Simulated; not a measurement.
Results of a calculation; reference values are marked as such.
Np3+, 90 electrons, occupied as [Xe] 4f14 5d10 5f4 6s1.75 6p6 7s0.25 (fractional occupations, a model configuration).

Code: a radial shooting solver on a logarithmic mesh with Libxc functionals. Model: scalar-relativistic Kohn-Sham, PBE, spin-polarised, spherical densities, point nucleus; open shells are filled with parallel spins first (spin-orbit coupling, left out, can overturn this in heavy ions).

Energy parts (eV):
total: -782751.37
kinetic: 926259.26
electron-nucleus: -1984409.52
Hartree: 288476.32
exchange-correlation: -13077.42

Orbitals (lengths in bohr, moments of r in powers of bohr; r(90%) holds 90 % of the orbital's charge):
orbital  occ.  eigenvalue (eV)  r(90%)
1s up       1        -119254.8  0.0249
1s down     1        -119254.8  0.0249
2s up       1        -22410.52  0.0881
2s down     1        -22410.50  0.0881
2p up       3        -18536.26  0.0862
2p down     3        -18536.24  0.0862
3s up       1        -5697.699   0.214
3s down     1        -5697.294   0.214
3p up       3        -4625.820   0.224
3p down     3        -4625.397   0.224
3d up       5        -3715.337   0.211
3d down     5        -3715.007   0.211
4s up       1        -1480.613   0.450
4s down     1        -1480.337   0.450
4p up       3        -1130.841   0.490
4p down     3        -1130.608   0.490
4d up       5        -785.4317   0.520
4d down     5        -785.1767   0.520
4f up       7        -421.3185   0.538
4f down     7        -420.9193   0.537
5s up       1        -350.9238   0.921
5s down     1        -349.5866   0.919
5p up       3        -242.5077    1.05
5p down     3        -240.7109    1.04
5d up       5        -130.0410    1.25
5d down     5        -127.7366    1.25
6s up       1         -75.2592    2.01
6s down  0.75         -72.6743    2.03
6p up       3         -48.5416    2.47
6p down     3         -46.4941    2.51
5f up       4         -29.3755    2.10
5f down     0         -26.8587    2.16
6d up       0         -23.7296    3.61
7s up    0.25         -23.0811    4.50
6d down     0         -22.5063    3.67
7s down     0         -22.1547    4.51
7p up       0         -16.9323    5.53
6f up       0          -9.6829    7.04

The highest occupied level is 7s up at -23.081 eV. The configuration is held as typed, so some empty levels lie below it. Summed over all electrons, <r^2> = 53.44 bohr^2, which gives a Langevin (diamagnetic) susceptibility term of -42.3 x 10^-6 cm^3/mol.

Timing: the run behind this took 0.35 s of wall time on one thread (processor not recorded).
